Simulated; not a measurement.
Effect of the nuclear size on the thorium ion Th+, [Rn] 6d1 7s2. Calculated with a radial shooting solver on a logarithmic mesh with Libxc functionals: Dirac Kohn-Sham, relativistic LDA (MacDonald-Vosko exchange, VWN5 correlation), spin-unpolarised, spherical densities, finite nucleus; open shells are shared between the two j in proportion to 2j + 1; Fermi nuclear charge, rms radius 5.7848 fm. The rms radius is varied about that value; shifts are against it.

| rms radius (fm) | total energy shift (eV) | density at nucleus (e/bohr^3) | 1s1/2 shift (meV) | 2s1/2 shift (meV) | 6s1/2 shift (meV) | 6p1/2 shift (meV) | 7s1/2 shift (meV) | 6d5/2 shift (meV) | 7p1/2 (empty) shift (meV) |
|---|---|---|---|---|---|---|---|---|---|
| 5.1253 | -63.6 | 5.471e+06 | -24600 | -4060 | -11.1 | 1.18 | -1.31 | 1.13 | 0.492 |
| 5.4898 | -28.9 | 5.273e+06 | -11200 | -1840 | -5.04 | 0.537 | -0.596 | 0.514 | 0.223 |
| 5.7848 | 0 | 5.127e+06 | 0.000 | 0.000 | 0.000 | 0.000 | 0.000 | 0.000 | 0.000 |
| 6.1261 | 34.3 | 4.971e+06 | 13300 | 2190 | 5.99 | -0.637 | 0.707 | -0.611 | -0.265 |
| 6.8955 | 115 | 4.664e+06 | 44500 | 7320 | 20.0 | -2.13 | 2.37 | -2.04 | -0.887 |

Slopes of the eigenvalues against <r^2> in GHz/fm^2, as finite differences over the two radii next to the reference (eigenvalue slopes, not the field-shift constants of lines): 1s1/2 801000, 2s1/2 132000, 6s1/2 361, 6p1/2 -38.4, 7s1/2 42.6, 6d5/2 -36.8, 7p1/2 (empty) -16.0.

Cost: 5 timed runs behind this needed 0.19 s of wall time each, on one thread (processor not recorded).
